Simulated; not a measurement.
Relaxation of C2H6Cl2Si2 (intended: SMILES Cl[C@H]1[SiH2]C[Si@@H]1Cl; H8 moved onto C2). Method: PBE/def2-TZVP, restricted.

Input:
```yaml
crystal:
  periodic: [false, false, false]
  atoms:
    - { symbol: Cl, position_ang: [0.1793, 1.9407, -1.6238] }
    - { symbol: C, position_ang: [-0.0948, 0.2329, -1.2103] }
    - { symbol: Si, position_ang: [1.4288, -0.5314, -0.4477] }
    - { symbol: C, position_ang: [0.4152, -0.6832, 1.1138] }
    - { symbol: Si, position_ang: [-1.1107, 0.071, 0.3469] }
    - { symbol: Cl, position_ang: [-2.6385, -1.3432, 0.1236] }
    - { symbol: H, position_ang: [-0.499, -0.3622, -2.0548] }
    - { symbol: H, position_ang: [0.2115, 0.6925, -0.2359] }
    - { symbol: H, position_ang: [2.5352, 0.426, -0.3002] }
    - { symbol: H, position_ang: [0.8205, -0.0547, 1.9331] }
    - { symbol: H, position_ang: [0.2571, -1.7416, 1.406] }
    - { symbol: H, position_ang: [-1.5045, 1.3533, 0.9492] }
basis:
  gaussian: { orbitals: def2-TZVP }
hamiltonian:
  xc: pbe
magnetization:
  spin_polarized: false
relax:
  f_tol: 0.004
  max_steps: 150
  escape_saddle: false
```

Output:

```
[...]
the calculation of the forces begins
reference -42953.20522632 eV, -1578.5011773389 hartree; 40, 40 occupied and 206, 206 virtual orbitals, 1640 factors
relax step  17: F+E_penalty+E_count = -42953.20517986 eV  Δ(F+E_penalty+E_count) = -1.211e-2 eV  max|allowed force component| = 2.032e-1 eV/Å  Δτ_max = 0.1742 Å  (30 SCF iters, accepted)
these checks for a lower state are left out or cut short: starts, cluster_reference, orbital_swaps, neighbouring_geometries, increment
integrals: 0.25 GiB planned
1640 factors; their error is unknown
mean field: 1.38 GiB planned
mean field -42953.20711839 eV, -1578.5012468712 hartree, gradient 2.6e-5 eV, S^2 0.000000; 0 other end points of the search recorded, 0 dependent functions left out
the calculation of the forces begins
reference -42953.20716496 eV, -1578.5012485828 hartree; 40, 40 occupied and 206, 206 virtual orbitals, 1640 factors
relax step  18: F+E_penalty+E_count = -42953.20711839 eV  Δ(F+E_penalty+E_count) = -1.939e-3 eV  max|allowed force component| = 9.546e-2 eV/Å  Δτ_max = 0.0839 Å  (32 SCF iters, accepted)
these checks for a lower state are left out or cut short: starts, cluster_reference, orbital_swaps, neighbouring_geometries, increment
integrals: 0.25 GiB planned
1640 factors; their error is unknown
mean field: 1.38 GiB planned
mean field -42953.20641889 eV, -1578.5012211652 hartree, gradient 2.5e-5 eV, S^2 0.000000; 0 other end points of the search recorded, 0 dependent functions left out
the calculation of the forces begins
reference -42953.20646553 eV, -1578.5012228790 hartree; 40, 40 occupied and 206, 206 virtual orbitals, 1640 factors
relax step  19: F+E_penalty+E_count = -42953.20641889 eV  Δ(F+E_penalty+E_count) = +6.995e-4 eV  max|allowed force component| = 1.263e-1 eV/Å  Δτ_max = 0.0576 Å  (31 SCF iters, rejected (line search))
these checks for a lower state are left out or cut short: starts, cluster_reference, orbital_swaps, neighbouring_geometries, increment
integrals: 0.25 GiB planned
1640 factors; their error is unknown
mean field: 1.38 GiB planned
mean field -42953.20926761 eV, -1578.5013258538 hartree, gradient 2.5e-5 eV, S^2 0.000000; 0 other end points of the search recorded, 0 dependent functions left out
the calculation of the forces begins
reference -42953.20931416 eV, -1578.5013275645 hartree; 40, 40 occupied and 206, 206 virtual orbitals, 1640 factors
relax step  20: F+E_penalty+E_count = -42953.20926761 eV  Δ(F+E_penalty+E_count) = -2.149e-3 eV  max|allowed force component| = 2.841e-2 eV/Å  Δτ_max = 0.0279 Å  (31 SCF iters, accepted)
these checks for a lower state are left out or cut short: starts, cluster_reference, orbital_swaps, neighbouring_geometries, increment
integrals: 0.25 GiB planned
1640 factors; their error is unknown
mean field: 1.38 GiB planned
mean field evaluation 160: about -42953.2093 eV, gradient 3.0e-1 eV
mean field -42953.20942065 eV, -1578.5013314778 hartree, gradient 2.5e-5 eV, S^2 0.000000; 0 other end points of the search recorded, 0 dependent functions left out
the calculation of the forces begins
reference -42953.20946719 eV, -1578.5013331882 hartree; 40, 40 occupied and 206, 206 virtual orbitals, 1640 factors
relax step  21: F+E_penalty+E_count = -42953.20942065 eV  Δ(F+E_penalty+E_count) = -1.530e-4 eV  max|allowed force component| = 2.685e-2 eV/Å  Δτ_max = 0.0103 Å  (33 SCF iters, accepted)
these checks for a lower state are left out or cut short: starts, cluster_reference, orbital_swaps, neighbouring_geometries, increment
integrals: 0.25 GiB planned
1640 factors; their error is unknown
mean field: 1.38 GiB planned
mean field -42953.20952716 eV, -1578.5013353920 hartree, gradient 2.5e-5 eV, S^2 0.000000; 0 other end points of the search recorded, 0 dependent functions left out
the calculation of the forces begins
reference -42953.20957370 eV, -1578.5013371025 hartree; 40, 40 occupied and 206, 206 virtual orbitals, 1640 factors
relax step  22: F+E_penalty+E_count = -42953.20952716 eV  Δ(F+E_penalty+E_count) = -1.065e-4 eV  max|allowed force component| = 1.317e-2 eV/Å  Δτ_max = 0.0091 Å  (32 SCF iters, accepted)
these checks for a lower state are left out or cut short: starts, cluster_reference, orbital_swaps, neighbouring_geometries, increment
integrals: 0.25 GiB planned
1640 factors; their error is unknown
mean field: 1.38 GiB planned
mean field -42953.20955015 eV, -1578.5013362370 hartree, gradient 2.5e-5 eV, S^2 0.000000; 0 other end points of the search recorded, 0 dependent functions left out
the calculation of the forces begins
reference -42953.20959670 eV, -1578.5013379475 hartree; 40, 40 occupied and 206, 206 virtual orbitals, 1640 factors
relax step  23: F+E_penalty+E_count = -42953.20955015 eV  Δ(F+E_penalty+E_count) = -2.299e-5 eV  max|allowed force component| = 4.731e-3 eV/Å  Δτ_max = 0.0045 Å  (34 SCF iters, accepted)
these checks for a lower state are left out or cut short: starts, cluster_reference, orbital_swaps, neighbouring_geometries, increment
integrals: 0.25 GiB planned
1640 factors; their error is unknown
mean field: 1.38 GiB planned
mean field -42953.20956009 eV, -1578.5013366021 hartree, gradient 2.5e-5 eV, S^2 0.000000; 0 other end points of the search recorded, 0 dependent functions left out
the calculation of the forces begins
reference -42953.20960663 eV, -1578.5013383126 hartree; 40, 40 occupied and 206, 206 virtual orbitals, 1640 factors
relax step  24: F+E_penalty+E_count = -42953.20956009 eV  Δ(F+E_penalty+E_count) = -9.936e-6 eV  max|allowed force component| = 3.357e-3 eV/Å  Δτ_max = 0.0039 Å  (34 SCF iters, accepted)
these checks for a lower state are left out or cut short: starts, cluster_reference, orbital_swaps, neighbouring_geometries, increment
integrals: 0.25 GiB planned
1640 factors; their error is unknown
mean field: 1.38 GiB planned
mean field evaluation 192: about -42953.2096 eV, gradient 2.5e-5 eV
mean field -42953.20956791 eV, -1578.5013368894 hartree, gradient 2.5e-5 eV, S^2 0.000000; 0 other end points of the search recorded, 0 dependent functions left out
the calculation of the forces begins
reference -42953.20961445 eV, -1578.5013385999 hartree; 40, 40 occupied and 206, 206 virtual orbitals, 1640 factors
relax step  25: F+E_penalty+E_count = -42953.20956791 eV  Δ(F+E_penalty+E_count) = -7.817e-6 eV  max|allowed force component| = 2.838e-3 eV/Å  Δτ_max = 0.0044 Å  (32 SCF iters, accepted)
these checks for a lower state are left out or cut short: starts, cluster_reference, orbital_swaps, neighbouring_geometries, increment
integrals: 0.25 GiB planned
1640 factors; their error is unknown
mean field: 1.38 GiB planned
mean field -42953.20957480 eV, -1578.5013371428 hartree, gradient 2.5e-5 eV, S^2 0.000000; 0 other end points of the search recorded, 0 dependent functions left out
the calculation of the forces begins
reference -42953.20962135 eV, -1578.5013388535 hartree; 40, 40 occupied and 206, 206 virtual orbitals, 1640 factors
relax step  26: F+E_penalty+E_count = -42953.20957480 eV  Δ(F+E_penalty+E_count) = -6.895e-6 eV  max|allowed force component| = 2.597e-3 eV/Å  Δτ_max = 0.0073 Å  (33 SCF iters, accepted)
integrals: 0.25 GiB planned
1640 factors; their error is unknown
mean field: 1.38 GiB planned
mean field -42953.20957480 eV, -1578.5013371428 hartree, gradient 3.6e-5 eV, S^2 0.000000; 1 other end points of the search recorded, 0 dependent functions left out
the calculation of the forces begins
reference -42953.20962135 eV, -1578.5013388535 hartree; 40, 40 occupied and 206, 206 virtual orbitals, 1640 factors
Total energy: -42953.20962135 eV, -1578.5013388535 hartree
Atom 0 at    -1.115529     1.878963    -2.174746 Å, force    -0.000140     0.000768     0.000005 eV/Å
Atom 1 at    -0.305265     0.457715    -1.441632 Å, force    -0.001572    -0.000482    -0.001355 eV/Å
Atom 2 at     2.139871    -0.632428     0.284841 Å, force    -0.000295    -0.001421    -0.000819 eV/Å
Atom 3 at     0.459966    -1.042316     1.085345 Å, force     0.001115     0.000055     0.000251 eV/Å
Atom 4 at    -0.764007     0.197319     0.378057 Å, force    -0.002129    -0.001125     0.000850 eV/Å
Atom 5 at    -2.724324    -0.478519     0.471110 Å, force     0.002037    -0.000186    -0.001352 eV/Å
Atom 6 at    -0.548724    -0.421178    -2.054193 Å, force     0.001197     0.000251     0.000018 eV/Å
Atom 7 at     0.790103     0.626891    -1.526664 Å, force    -0.000538    -0.000825     0.000087 eV/Å
Atom 8 at     2.125531     0.833500     0.775062 Å, force     0.001200     0.002597     0.000191 eV/Å
Atom 9 at     0.478203    -0.826539     2.169099 Å, force    -0.000727    -0.000082     0.000384 eV/Å
Atom 10 at     0.148976    -2.082962     0.923494 Å, force    -0.000859    -0.002119     0.000365 eV/Å
Atom 11 at    -0.684701     1.489654     1.110127 Å, force     0.000711     0.002569     0.001377 eV/Å
Dipole moment:     0.281279    -0.265327     0.214600 e Å
```

Vibrations at the relaxed geometry, end of the output:

```
Atom 4 at    -0.764007     0.197319     0.378057 Å, force    -0.002413    -0.001276     0.001017 eV/Å
Atom 5 at    -2.724324    -0.478519     0.471110 Å, force     0.001922    -0.000150    -0.001159 eV/Å
Atom 6 at    -0.548724    -0.421178    -2.054193 Å, force     0.001173     0.000240     0.000080 eV/Å
Atom 7 at     0.790103     0.626891    -1.526664 Å, force    -0.000176    -0.000735     0.000281 eV/Å
Atom 8 at     2.125532     0.833500     0.775062 Å, force     0.001069     0.002625     0.000277 eV/Å
Atom 9 at     0.478202    -0.826539     2.169100 Å, force    -0.000552    -0.000048     0.000356 eV/Å
Atom 10 at     0.148976    -2.082962     0.923494 Å, force    -0.000756    -0.002156     0.000280 eV/Å
Atom 11 at    -0.684701     1.489654     1.110127 Å, force     0.000697     0.002637     0.001293 eV/Å
Dipole moment:     0.281287    -0.265315     0.214597 e Å
Vibrations: 30.38 76.88 88.26 113.72 183.30 218.68 258.96 318.78 489.37 566.74 615.23 635.56 642.80 689.96 732.00 765.58 774.26 848.37 856.48 1004.59 1076.74 1151.57 1334.03 1348.82 1931.85 2202.72 2867.70 2966.47 3033.72 3054.05 cm⁻¹, zero-point energy 1.914164 eV
```

Outcome: it rearranges (lost C2–Si3, Si3–H8; formed C2–H8), SMILES [SiH]C[Si@H](Cl)CCl; minimum. Another start of this set ends 32.8 kcal/mol lower at this level (bonds 1 Cl–Si, 1 C–Cl, 3 C–H, 4 C–Si, 3 H–Si, 1 Si–Si; C1). Bonds are judged by distance (1.2 times the sum of covalent radii, 1.32 for bridging hydrogen, 1.5 where pieces are held stiffly; atoms across a flat four-ring of two O, N, S or halogen bridges, and doubly bridged s-block atoms, are not joined). Atom labels in these lines count from 1, the log counts from 0.
